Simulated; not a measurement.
All-electron atom: Fr33+ in [Kr] 4d10 4f8. Calculated with a radial shooting solver on a logarithmic mesh with Libxc functionals: scalar-relativistic Kohn-Sham, r2SCAN, spin-polarised, spherical densities, finite nucleus; open shells are filled with parallel spins first (spin-orbit coupling, left out, can overturn this in heavy ions); meta-GGA in the generalised Kohn-Sham scheme; Fermi nuclear charge, rms radius 5.6951 fm.

Normalised radial functions P(r) = r R(r), r in bohr:

r          4f down  5s down
0.0008493   0.0000   0.1343
0.001257    0.0000   0.1742
0.001845    0.0000   0.2199
0.002709    0.0000   0.2684
0.004009    0.0000   0.3113
0.005886    0.0000   0.3286
0.008642    0.0002   0.2922
0.01279     0.0007   0.1630
0.01878     0.0029  -0.0715
0.02757     0.0109  -0.3562
0.0408      0.0392  -0.4972
0.0599      0.1238  -0.2176
0.08794     0.3407   0.4291
0.1301      0.7880   0.6571
0.1911      1.3906  -0.2491
0.2805      1.7793  -0.9824
0.4151      1.4850   0.2769
0.6095      0.6988   1.5614
0.8948      0.1430   0.8780
1.324       0.0077   0.1066
1.944       0.0001   0.0020

4f down: eigenvalue -1280.6 eV, 0 radial nodes, <r> = 0.352 bohr, 90 % of the charge inside 0.533 bohr. 5s down (empty): eigenvalue -1090.3 eV, 4 radial nodes at r = 0.0170, 0.0689, 0.177, 0.392 bohr, <r> = 0.633 bohr, 90 % of the charge inside 0.880 bohr.

The calculation behind this took 0.2 s on one thread (processor not recorded).
